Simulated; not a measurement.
`[SiH3]B(Cl)[SeH]` + `CC(F)(F)Cl` → `CC(F)(F)[SeH]` + `[SiH3]B(Cl)Cl`  (formal exchange of groups at the Se–B bond)

Isolated molecules relaxed with PBE0-D4/def2-TZVP; ΔE leaves out vibrations. CCSD(T)/CBS is the MP2 limit (def2-TZVPP, def2-QZVPP) plus CCSD(T) − MP2 in def2-TZVPP, frozen cores. Functionals use def2-TZVPP. B3LYP here is the variant with VWN-RPA as its local correlation; programs differ in this. For Se outer-core shells are correlated without core-valence functions, which leaves a few kJ/mol of doubt a bond. Scalar relativity is left out up to krypton. Each species was taken in one conformer, which may not be the lowest.

`[SiH3]B(Cl)[SeH]`:

Cartesian coordinates in Å:
```
Si 0.942 -0.224 0.510
B -0.891 -0.385 -0.305
Cl -1.735 -1.921 -0.244
Se -1.810 1.064 -1.167
H 1.872 -1.182 -0.149
H 1.484 1.154 0.356
H 0.879 -0.555 1.959
H -0.740 2.049 -0.960
```

`CC(F)(F)Cl`:

```xyz
8

C     0.589    0.547    0.162
C    -0.543   -0.395   -0.118
F    -1.332   -0.534    0.960
F    -1.319    0.066   -1.112
Cl    0.037   -2.014   -0.583
H     1.194    0.161    0.980
H     0.169    1.515    0.439
H     1.205    0.655   -0.729
```

`CC(F)(F)[SeH]`:

```xyz
9

C    -0.930   -0.216    0.233
C     0.508   -0.380   -0.160
F     0.637   -1.391   -1.054
F     1.242   -0.724    0.924
Se    1.316    1.192   -1.046
H    -1.030    0.592    0.957
H    -1.275   -1.149    0.685
H    -1.531    0.012   -0.645
H     1.064    2.066    0.106
```

`[SiH3]B(Cl)Cl`:

Z-matrix (Å, degrees):
```
Si
B 1 2.020
H 1 1.488 2 108.8
H 1 1.488 2 108.8 3 117.9
H 1 1.485 2 111.9 3 -121.0
Cl 2 1.745 1 119.4 3 -59.1
Cl 2 1.743 1 122.1 3 120.9
```

Q: Is it downhill or uphill in electronic energy at CCSD(T)/CBS, and by how much? (Estimate.)

A: the program gave: Downhill: ΔE = -0.06 eV.

Q: What do these levels give: PBE-D4, r2SCAN-D4, PBE0-D4, B3LYP-D4, ωB97M-V, B2PLYP, PBE0, CCSD(T)/def2-TZVPP, HF/def2-QZVPP, MP2/def2-QZVPP, HF/CBS(def2), MP2/CBS(def2)? (Estimate.)

A: The calculation gave: PBE-D4 -0.04, r2SCAN-D4 -0.04, PBE0-D4 -0.03, B3LYP-D4 -0.10, ωB97M-V -0.10, B2PLYP -0.09, PBE0 -0.04, CCSD(T)/def2-TZVPP -0.07, HF/def2-QZVPP -0.11, MP2/def2-QZVPP -0.05, HF/CBS(def2) -0.11, MP2/CBS(def2) -0.05 eV.

Largest T1 diagnostic among the species: 0.013.

In def2-TZVPP, CCSD(T) changes the Hartree–Fock value by +0.04 eV (the triples alone add +0.01 eV) and MP2 changes it by +0.05 eV.

Wall-clock times of runs on species here (7 to 9 atoms): PBE-D4/def2-TZVPP single point (4 runs), 1.5 to 2.1 s each; B3LYP-D4/def2-TZVPP single point (4 runs), 3 to 4.4 s each; B97M-V/def2-TZVPP single point (3 runs), 3.9 to 6 s each; wB97M-V/def2-TZVPP single point (4 runs), 6 to 12 s each; PBE0-D4/def2-TZVP relaxation (4 runs), 14 to 31 s each; PBE0-D4/def2-TZVP vibrational analysis (3 runs), 57 to 83 s each. They ran on 4 threads of various Arm Neoverse and Intel Xeon processors. The hosts were shared, and the program was a development build.
